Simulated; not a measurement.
CH$_{7}$AlClNSi (`[AlH2][NH][SiH2]CCl`). Total charge 0; spin multiplicity 1.

```xyz
12

Al    1.914    0.463   -0.208
N     0.900   -0.786    0.652
Si   -0.689   -1.062    0.113
C    -1.513    0.642   -0.150
Cl   -0.263    1.749   -0.842
H     2.324    0.176   -1.711
H     2.715    1.478    0.713
H     1.041   -0.877    1.649
H    -0.724   -1.726   -1.215
H    -1.531   -1.809    1.086
H    -2.335    0.646   -0.865
H    -1.839    1.108    0.779
```

(1) What are the harmonic wavenumbers in cm⁻¹ at PBE0-D4/def2-TZVP (finite differences of forces, unscaled)? (An estimate is asked.)

(2) Is this a minimum?

(3) Give the ideal-gas thermochemistry at 298.15 K and 1 bar (rigid rotor, harmonic oscillator; point group C1, symmetry number 1).

(4) Rotational constants (cm⁻¹)?

## Answers

(1) The program gave: 69, 115, 176, 230, 307, 353, 409, 491, 534, 604, 637, 654, 727, 745, 770, 798, 900, 921, 951, 1067, 1117, 1186, 1429, 1915, 1927, 2215, 2227, 3098, 3169, 3610.

(2) Yes, all 30 modes are real.

(3) Zero-point energy 199.5 kJ/mol; H(298) − E = 222.9 kJ/mol; entropy 365.6 J/(mol·K), of which translation 168.9, rotation 116.7, vibration 79.9; G(298) − E = 113.9 kJ/mol. Modes under 100 cm⁻¹ are hindered rotations or soft bends, so the harmonic entropy is rough.

(4) 0.08842, 0.08629, 0.04697.

Wall-clock times of runs on this molecule (12 atoms): PBE0-D4/def2-TZVP relaxation, 34 s; PBE0-D4/def2-TZVP vibrational analysis, 2.5 min. They ran on 4 threads of Intel Xeon Platinum 8488C. The hosts were shared, so the times are rough. The program was a development build.
